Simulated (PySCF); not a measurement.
Ground-state electric properties of a mixed set of molecules.

All values: CAM-B3LYP/def2-SVPD (PySCF) at PBE0-D3(BJ)/def2-SVP geometries, gas phase, one conformer each. Core orbitals are frozen in the response; Δα² is half the sum of the squared differences of the principal polarisabilities. The calculation is non-relativistic, for bromine too.

Task: Rank by dipole moment, lowest first.
A. `[CH3:1][CH2:2][PH:3](=[O:4])[CH2:5][CH3:6]` with C1–C2–P3–O4 -175°, C2–P3–C5–C6 175°
B. `[NH2:1][C:2](=[O:3])[CH2:4][SH:5]` with N1–C2–C4–S5 -21°, C2–C4–S5–H -71°
C. `[CH3:1][C:2](=[O:3])[O:4][C@@H:5]1[O:6][CH2:7][O:8][C@H:9]1[F:10]` with C1–C2–O4–C5 176°, C2–O4–C5–O6 -92°, O4–C5–O6–C7 -90°, C5–O6–C7–O8 -11°, O6–C7–O8–C9 -11°, C7–O8–C9–F10 -92°
D. `[CH2:1]=[C:2]([Br:3])[CH:4]([F:5])[F:6]` with C1–C2–C4–F5 1°
E. `C#CBBr`

Result: E (1.55 D), D (1.75 D), B (2.80 D), C (2.99 D), A (4.56 D).

Task: Rank by HOMO energy, lowest first.
A. `C#CBBr`
B. `CC[PH](=O)CC`
C. `NC(=O)CS`
D. `C[PH](=O)C`

Result: A (-9.67 eV), D (-9.17 eV), B (-8.97 eV), C (-8.61 eV).

Task: Rank by HOMO–LUMO gap, highest first.
A. `CC[PH](=O)CC`
B. `C[PH](C)=O`
C. `CC(O[C@H]1[C@@H](OCO1)F)=O`
D. `C=C(Br)C(F)F`
E. `C#CBBr`

Result: C (10.71 eV), B (10.25 eV), A (10.10 eV), D (9.25 eV), E (8.24 eV).

All values together:

```tsv
SMILES	formula	μ (D)	HOMO (eV)	LUMO (eV)	α (Å³)	Δα (Å³)	electrons	α per electron (Å³)	ΔSCF removal energy (eV)
CC[PH](=O)CC	C4H11OP	4.56	-8.97	1.12	11.36	2.57	58	0.196	9.71
CC(=O)O[C@@H]1OCO[C@H]1F	C5H7FO4	2.99	-9.78	0.93	10.75	2.51	78	0.138	10.61
C#CBBr	C2H2BBr	1.55	-9.67	-1.44	8.82	6.09	54	0.163	10.77
NC(=O)CS	C2H5NOS	2.80	-8.61	0.63	8.55	3.03	48	0.178	9.59
C[PH](C)=O	C2H7OP	4.56	-9.17	1.09	7.88	1.00	42	0.188	10.05
C=C(Br)C(F)F	C3H3BrF2	1.75	-9.16	0.09	8.87	3.74	74	0.120	10.16
```

Conformers: `[CH3:1][CH2:2][PH:3](=[O:4])[CH2:5][CH3:6]` with C1–C2–P3–O4 -175°, C2–P3–C5–C6 175°; `[CH3:1][C:2](=[O:3])[O:4][C@@H:5]1[O:6][CH2:7][O:8][C@H:9]1[F:10]` with C1–C2–O4–C5 176°, C2–O4–C5–O6 -92°, O4–C5–O6–C7 -90°, C5–O6–C7–O8 -11°, O6–C7–O8–C9 -11°, C7–O8–C9–F10 -92°; `[NH2:1][C:2](=[O:3])[CH2:4][SH:5]` with N1–C2–C4–S5 -21°, C2–C4–S5–H -71°; `[CH2:1]=[C:2]([Br:3])[CH:4]([F:5])[F:6]` with C1–C2–C4–F5 1°.

Task: By how much does the ΔSCF value exceed −ε(HOMO) over the species that have both?

Result: By 0.74 to 1.09 eV, 0.92 eV on average, over 6 species.

Cost: 6 timed runs behind this (TDDFT CAM-B3LYP/def2-SVPD; inputs of 6 to 17 atoms) needed 58 s to 17 min of wall time each (median 95 s), on one thread of Arm Neoverse N1 or Intel Xeon 6975P-C (where recorded). Some hosts were shared, so the times are rough.
